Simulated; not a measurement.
AlMe2(OAc) (C4H9AlO2). The state is a singlet with charge 0. Geometry PBE-D4/def2-SVP; atoms count from 1.

Cartesian coordinates in Å:
```
Al 0.065 -0.625 -0.571
C 1.882 -0.992 -1.209
H 2.634 -0.310 -0.761
H 1.956 -0.886 -2.312
H 2.194 -2.031 -0.968
C -1.567 -1.550 -1.134
H -2.459 -1.216 -0.564
H -1.483 -2.650 -1.002
H -1.780 -1.374 -2.210
O -0.239 1.287 -0.283
C -0.161 1.053 0.979
C -0.269 2.155 1.988
O 0.042 -0.166 1.332
H -0.907 2.970 1.603
H 0.745 2.569 2.165
H -0.652 1.764 2.948
```

Question: Estimate the Mulliken populations from the PBE0/def2-TZVP orbitals of the program.

Answer: 
```tsv
atom	charge (e)
Al1	0.66
C2	-0.62
H3	0.13
H4	0.14
H5	0.14
C6	-0.62
H7	0.14
H8	0.14
H9	0.14
O10	-0.37
C11	0.43
C12	-0.38
O13	-0.37
H14	0.16
H15	0.15
H16	0.16
```
Mulliken values and Mayer orders depend strongly on the basis.

Question: And the Mayer bond orders between bonded heavy atoms (over 0.3)?

Answer: Al1–C2 0.98 (1.96 Å); Al1–C6 0.98 (1.96 Å); Al1–O10 0.59 (1.96 Å); Al1–O13 0.59 (1.96 Å); O10–C11 1.45 (1.29 Å); C11–C12 0.98 (1.50 Å); C11–O13 1.45 (1.29 Å).
